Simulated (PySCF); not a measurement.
## A survey of $^{15}$N NMR shifts

How the numbers were obtained: PBE0/pcSseg-1 with gauge-including orbitals, GFN2-xTB geometry, in PySCF (one computed conformer, averaged over atoms made equivalent by symmetry, fast rotation or ring inversion, no solvent, no relativistic terms).

Shieldings were converted by a linear fit to measured shifts: $^{15}$N: δ = -148.07 − 0.921σ (rms 6.3 ppm, 71 shifts vs CH3NO2, solution or neat liquid). A few per cent of atoms miss by over 2 rms, more outside the fitted compound classes.

(1) Give the $^{15}$N shifts of `FCc1c(F)cnn1[SiH3]`, `C#C[Si@@](N)(CC)[SiH2]C#CC`, `C#CC#C[Si@@H](CCC)[SiH2]N`, `CN[Si@@H]1N[Si@@H](S)C[C@@H]1C#N`.

(2) Match the shifts -21.3, -348.8, -391.2 ppm to `C=C(C)C1=C[Si@H](N[SiH3])C=C1`, `C=NC1=CC(=O)C(=O)C=C1`, `CN[C@@H](C)[SiH2]C`.

Answers

(1) 
```json
{"compound": "[F:1][CH2:2][c:3]1[c:4]([F:5])[cH:6][n:7][n:8]1[SiH3:9]", "environment": "N7: pyridine-type nitrogen of an azole", "δ (ppm)": "-68.2"}
{"compound": "[F:1][CH2:2][c:3]1[c:4]([F:5])[cH:6][n:7][n:8]1[SiH3:9]", "environment": "N8: pyrrole-type ring nitrogen", "δ (ppm)": "-197.7"}
{"compound": "C#C[Si@@](N)(CC)[SiH2]C#CC", "environment": "nitrogen bonded to Si, 2 H", "δ (ppm)": "-379.3"}
{"compound": "C#CC#C[Si@@H](CCC)[SiH2]N", "environment": "nitrogen bonded to Si, 2 H", "δ (ppm)": "-397.2"}
{"compound": "[CH3:1][NH:2][Si@@H:3]1[NH:4][Si@@H:5]([SH:6])[CH2:7][C@@H:8]1[C:9]#[N:10]", "environment": "N10: nitrile nitrogen", "δ (ppm)": "-122.1"}
{"compound": "[CH3:1][NH:2][Si@@H:3]1[NH:4][Si@@H:5]([SH:6])[CH2:7][C@@H:8]1[C:9]#[N:10]", "environment": "N4: nitrogen bonded to 2 Si, H, in a 5-membered ring", "δ (ppm)": "-350.2"}
{"compound": "[CH3:1][NH:2][Si@@H:3]1[NH:4][Si@@H:5]([SH:6])[CH2:7][C@@H:8]1[C:9]#[N:10]", "environment": "N2: nitrogen bonded to C, Si, H", "δ (ppm)": "-358.6"}
```

(2) -21.3: C=NC1=CC(=O)C(=O)C=C1 (imine nitrogen); -348.8: CN[C@@H](C)[SiH2]C (amine nitrogen); -391.2: C=C(C)C1=C[Si@H](N[SiH3])C=C1 (nitrogen bonded to 2 Si, H).

Timing: 7 timed runs behind this (PBE0/pcSseg-1 NMR shielding; inputs of 15 to 23 atoms) took 30 s to 2.9 min of wall time each (median 2 min), on one thread of Arm Neoverse N1 (where recorded). Some hosts were shared with other jobs, which can slow a run.
